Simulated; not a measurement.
Program: an electronic-structure code.

The input (input.yaml):

```yaml
accuracy: low
crystal:
  lattice:
    - [-3.65, -6.321985, 0.0]
    - [5.475, -3.160993, 0.0]
    - [0.0, 0.0, 11.4683]
  atoms:
    - { symbol: "Y", position: [0.72152706, 0.47174264, 0.01723029] }
    - { symbol: "Y", position: [0.51696729, 0.28869699, 0.23407521] }
    - { symbol: "Y", position: [0.77666746, 0.4147613, 0.47494762] }
    - { symbol: "Y", position: [0.39548837, 0.31974025, 0.77994037] }
    - { symbol: "Y", position: [0.47017522, 0.00649211, 0.0033581] }
    - { symbol: "Y", position: [0.22200571, 0.77568276, 0.26847861] }
    - { symbol: "Y", position: [0.52076629, -0.04872664, 0.48139403] }
    - { symbol: "Y", position: [0.25748132, 0.90390754, 0.74017006] }
    - { symbol: "Y", position: [0.25014641, 0.5364079, 0.01833828] }
    - { symbol: "Y", position: [0.0329178, 0.27090944, 0.24541419] }
    - { symbol: "Y", position: [0.25262118, 0.40581347, 0.48621468] }
    - { symbol: "Y", position: [-0.01733611, 0.53370295, 0.72571732] }
    - { symbol: "Y", position: [0.01861015, -0.00569264, 0.01980486] }
    - { symbol: "Y", position: [0.74699144, 0.79842242, 0.23259933] }
    - { symbol: "Y", position: [-0.02622742, -0.08695632, 0.49078422] }
    - { symbol: "Y", position: [0.84479491, 1.08160213, 0.75805112] }
    - { symbol: Na, position: [0.57919876, 0.67626924, 0.72009971] }
basis:
  ecutwfc: 420.0
kpoints:
  mp_grid: { grid: [2, 2, 1] }
hamiltonian:
  xc: pbe
  dispersion: d3bj
scf:
  occupations: { method: fermi_dirac, width: 0.15 }
  lower_state_search: "off"
  max_iter: 86
md:
  timestep: 2
  n_steps: 25
  ensemble: nve
  temperature: 1260.0
  initial_velocities: maxwell_boltzmann
  seed: 169120
  temperature_schedule: [{ n_steps: 10, end_temperature: 100.0 }]
```

Command:

```bash
$ dft run input.yaml --threads 2 --pin off --max-ram 5120MiB --backend cpu --events-out ev --progress --plain --runs-dir out
```

Task: Does this input run?

Result: The input was rejected before any iteration.

```
Error: invalid value for `md.temperature_schedule`: only applies to ensemble: nvt_langevin, nvt_nose_hoover or npt_langevin, whose set-point it moves — drop it or switch ensemble
```

Time and hardware: the PBE-D3(BJ) dynamics run behind this (17 atoms in its input) lasted 0.04 s of wall time on 2 threads of AMD EPYC 9R45 (Zen 5), with a peak memory of 0.12 GiB. The host was shared, and the program was a development build.
